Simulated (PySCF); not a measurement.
# BiAt⁺: input and log

State: ²Π (doublet), unpaired electrons π ↑.

An equivalent input (the run itself took its basis sets from the Basis Set Exchange, started from a PBE0 density and held the occupation σ 9α 9β, πx 5α 5β, πy 6α 5β, δx 2α 2β, δy 2α 2β):

```python
from pyscf import gto, scf, cc
mol = gto.M(atom='Bi 0 0 0; At 0 0 2.776', basis={'Bi': 'def2-SVP', 'At': 'def2-SVP'}, ecp={'Bi': 'def2-SVP', 'At': 'def2-SVP'},
            charge=1, spin=1, verbose=4, symmetry='C2v')
mf = scf.UHF(mol)
mf.irrep_nelec = {'A1': (11, 11), 'A2': (2, 2), 'B1': (5, 5), 'B2': (6, 5)}
mf.conv_tol = 1e-9
mf.max_cycle = 60
mf.diis_space = 10
mf.kernel()
mycc = cc.CCSD(mf, frozen=[[0, 1, 2, 3, 4, 5, 6, 7, 44, 45, 46, 47, 48, 49, 50, 51], [0, 1, 2, 3, 4, 5, 6, 7, 44, 45, 46, 47, 48, 49, 50, 51]])
mycc.run(conv_tol=1e-7, conv_tol_normt=1e-5, max_cycle=80, diis_space=8)
et = mycc.ccsd_t()
```

The SCF ended at -474.68050764 hartree. The coupled-cluster part of the log:

```
******** <class 'pyscf.cc.uccsd.UCCSD'> ********
CC2 = 0
CCSD nocc = (16, 15), nmo = (36, 36)
frozen orbitals [[0, 1, 2, 3, 4, 5, 6, 7, 44, 45, 46, 47, 48, 49, 50, 51], [0, 1, 2, 3, 4, 5, 6, 7, 44, 45, 46, 47, 48, 49, 50, 51]]
max_cycle = 80
direct = 0
conv_tol = 1e-07
conv_tol_normt = 1e-05
diis_space = 8
diis_start_cycle = 0
diis_start_energy_diff = 1e+09
Init t2, MP2 energy = -0.182793928744262
Init E_corr(UCCSD) = -0.182793928744857
cycle = 1  E_corr(UCCSD) = -0.188258785836521  dE = -0.00546485709  norm(t1,t2) = 0.113583
cycle = 2  E_corr(UCCSD) = -0.195371290837614  dE = -0.007112505  norm(t1,t2) = 0.0397844
cycle = 3  E_corr(UCCSD) = -0.195514253722966  dE = -0.000142962885  norm(t1,t2) = 0.0361263
cycle = 4  E_corr(UCCSD) = -0.198165529984089  dE = -0.00265127626  norm(t1,t2) = 0.022717
cycle = 5  E_corr(UCCSD) = -0.197929604918485  dE = 0.000235925066  norm(t1,t2) = 0.00656172
cycle = 6  E_corr(UCCSD) = -0.197905897650456  dE = 2.3707268e-05  norm(t1,t2) = 0.00185033
cycle = 7  E_corr(UCCSD) = -0.197951721246523  dE = -4.58235961e-05  norm(t1,t2) = 0.00109186
cycle = 8  E_corr(UCCSD) = -0.197948555172384  dE = 3.16607414e-06  norm(t1,t2) = 0.000614054
cycle = 9  E_corr(UCCSD) = -0.197949428708794  dE = -8.7353641e-07  norm(t1,t2) = 0.000356235
cycle = 10  E_corr(UCCSD) = -0.19795268192353  dE = -3.25321474e-06  norm(t1,t2) = 0.000135931
cycle = 11  E_corr(UCCSD) = -0.197954010120823  dE = -1.32819729e-06  norm(t1,t2) = 7.39218e-05
cycle = 12  E_corr(UCCSD) = -0.197953859052298  dE = 1.51068525e-07  norm(t1,t2) = 4.00977e-05
cycle = 13  E_corr(UCCSD) = -0.197954194552303  dE = -3.35500004e-07  norm(t1,t2) = 1.9964e-05
cycle = 14  E_corr(UCCSD) = -0.197954352335422  dE = -1.5778312e-07  norm(t1,t2) = 8.9802e-06
cycle = 15  E_corr(UCCSD) = -0.197954500603131  dE = -1.48267709e-07  norm(t1,t2) = 3.83148e-06
cycle = 16  E_corr(UCCSD) = -0.197954467429657  dE = 3.31734748e-08  norm(t1,t2) = 2.17093e-06
UCCSD converged
E(UCCSD) = -474.8784621024464  E_corr = -0.1979544674296566
UCCSD(T) correction = -0.00871083065625921
```

T1 diagnostic 0.025, D1 0.127, 31 electrons correlated, 8 of the virtual orbitals (those above 20 hartree) left out.

A point of this curve took 10 CPU seconds beside 0.63 for the integrals (shared host).

Correlated steps freeze 8 core orbitals. Spin–orbit coupling is left out, which matters for elements this heavy, above all for dissociation energies. The state was picked by a PBE0 search and need not be the measured ground state.
